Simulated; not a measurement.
A made-up structure of CH$_{3}$BSSi, singlet:

| atom | x (Å) | y (Å) | z (Å) |
| --- | --- | --- | --- |
| Si1 | 0.0314 | -0.8922 | 0.8628 |
| B2 | 0.0039 | 0.5672 | -0.4346 |
| C3 | -0.0339 | 1.5631 | -1.4094 |
| S4 | -0.0786 | 2.6758 | -2.5011 |
| H5 | -0.9736 | -0.7230 | 1.9447 |
| H6 | 0.9929 | 1.9413 | -2.9035 |
| H7 | -0.3188 | -2.0984 | 0.0599 |

It is relaxed with PBE-D4/def2-SVP and then PBE0-D4/def2-TZVP. Atoms count as bonded within 1.22 times the sum of their covalent radii (H–H: 0.88 Å). The end point is not checked to be a true minimum.

Task: Does its bonding change? (A judgement: the text doesn't fix the answer.)

Result: The calculation gives: No: no bond forms or breaks.

Where it ends: The first stage lowers the energy by 1.44 eV in 15 steps. It ends as CH₃BSSi ([SiH2][B][C][SH]):
```
atom    x (Å)    y (Å)    z (Å)
 Si1  -0.3844  -0.9008   0.7067
  B2  -0.1229   0.4682  -0.4779
  C3   0.0812   1.4612  -1.3715
  S4   0.2428   2.7802  -2.2994
  H5  -0.9851  -0.7306   2.0485
  H6   0.8113   2.2650  -3.4223
  H7  -0.0196  -2.3093   0.4350
```

Labels in which every atom is bracketed show which atoms are joined, not bond orders.

For scale, one of the runs: PBE0-D4/def2-TZVP relaxation, 154 basis functions, launched by `dft run in.yaml --threads 2 --pin off --events-out ev --progress --plain --max-ram 4352MiB`. The run took about 13 s on 2 CPU threads of an Intel Xeon 6975P-C (shared host).
